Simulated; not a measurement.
Breaking the B1–Br4 bond in BBrH2 (SMILES BBr) (multiplicity 1 held, fragments rigid). Energies count from the point at 1.903 Å.
Geometry at that point (charge 0, multiplicity 1):
```csv
atom,x (Å),y (Å),z (Å)
B,-0.8490,-1.2912,0.2112
H,-0.4717,-2.0737,1.0149
H,-1.8265,-1.4215,-0.4431
Br,0.1869,0.2843,-0.0465
```

Restricted levels (R-, RO-) in cc, def2 and unpolarised 6-31G sets keep to the state of the molecule at rest. Unrestricted levels (U-) break spin symmetry where that is lower. Curves can end on different states.

Cores are frozen in the correlated methods. Filled d and f shells under p-block atoms count as core.

Codes used: the program.

Task: One of these levels gives 107.93 kcal/mol for the energy at R = 6.090 Å. Which one is it?
A) U-MP2/cc-pVDZ
B) R-CCSD(T)/cc-pVDZ
C) R-CCSD/cc-pVDZ
D) R-MP2/cc-pVDZ

Result: A, U-MP2/cc-pVDZ. The others give 136.26 (R-MP2/cc-pVDZ), 122.30 (R-CCSD/cc-pVDZ), 36.05 (R-CCSD(T)/cc-pVDZ). With the bond stretched this far, R-CCSD ends too high and R-CCSD(T) has turned over and fallen far too low: both are failures of coupled cluster on a closed-shell reference, not the bond's true energy.

Doubts at one or more of the structures used: a restricted determinant that unrestricted orbitals would lower (R-MP2/cc-pVDZ, R-CCSD/cc-pVDZ, R-CCSD(T)/cc-pVDZ); a spin-contaminated determinant (U-MP2/cc-pVDZ); other coupled-cluster roots lie near (R-CCSD/cc-pVDZ, R-CCSD(T)/cc-pVDZ); T1 above 0.05 (R-CCSD/cc-pVDZ, R-CCSD(T)/cc-pVDZ).
